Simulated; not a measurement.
Reactions of CH$_{6}$O$_{3}$Si, SMILES `CO[SiH](O)O`.

Calculated with an electronic-structure code (gas phase, PBE0-D4/def2-TZVP geometries, no zero-point term in ΔE). CCSD(T)/CBS is the MP2 limit (def2-TZVPP, def2-QZVPP) plus CCSD(T) − MP2 in def2-TZVPP, frozen cores. This one scheme is used for every species. DFT in def2-TZVPP. One conformer a species, not always the lowest.

| reaction | CCSD(T)/CBS(def2) (kcal/mol) |
| --- | --- |
| `CO[SiH](O)O` + `BN[SiH2]C` → `C[SiH2]N[SiH](O)O` + `BOC` | 6.8 |
| `CO[SiH](O)O` + `C=C[SiH3]` → `C=C[SiH2][SiH](O)O` + CH₃OH | 32.0 |
| `CO[SiH](O)O` + `C=C(C)C=O` → `O=C[SiH](O)O` + `C=C(C)OC` | 43.8 |
| `CO[SiH](O)O` + `N=C(Cl)C=O` → `CO[SiH](O)C=O` + `N=C(O)Cl` | 36.8 |
| `CO[SiH](O)O` + `O[SiH](O)[Si](F)(F)F` → `CO[SiH](O)[SiH](O)O` + `O[Si](F)(F)F` | 2.2 |
| `CO[SiH](O)O` + `CC(=N)C(N)F` → `CO[Si](N)(O)O` + `CC(=N)CF` | ? |
| `CO[SiH](O)O` + `S[SiH2]Cl` → `O[SiH](O)S[SiH2]Cl` + CH₃OH | 10.9 |
| `CO[SiH](O)O` + `[SiH3]C1CC1` → `C[SiH2]C1CC1` + `O[SiH](O)O` | ? |
| `CO[SiH](O)O` + `O[SiH2]S[SiH2]Cl` → `O[SiH2]S[SiH](O)O` + `CO[SiH2]Cl` | ? |
| `CO[SiH](O)O` + `O[SiH2]O` → `O[SiH2]O[SiH](O)O` + CH₃OH | -4.7 |

Fill in the missing values. (Best estimate.)

The program gave: `CO[SiH](O)O` + `CC(=N)C(N)F` → `CO[Si](N)(O)O` + `CC(=N)CF`: -25.1 kcal/mol; `CO[SiH](O)O` + `[SiH3]C1CC1` → `C[SiH2]C1CC1` + `O[SiH](O)O`: -24.0 kcal/mol; `CO[SiH](O)O` + `O[SiH2]S[SiH2]Cl` → `O[SiH2]S[SiH](O)O` + `CO[SiH2]Cl`: +1.2 kcal/mol.

Largest T1 diagnostic: 0.014, for `N=C(Cl)C=O`.

Wall times of runs on species here (6 to 15 atoms): PBE0-D4/def2-TZVPP single point (29 runs), 0.9 to 16 s each on 2 to 4 threads, plus one NVIDIA H100 GPU for 7 of the runs; PBE0-D4/def2-TZVP vibrational analysis (18 runs), 27 s to 3.8 min each on 2 to 4 threads, plus one NVIDIA H100 GPU for one of the runs. They ran on various AMD EPYC and Arm Neoverse processors (where recorded). Some hosts and some GPUs were shared, so the times are rough. The program was a development build.
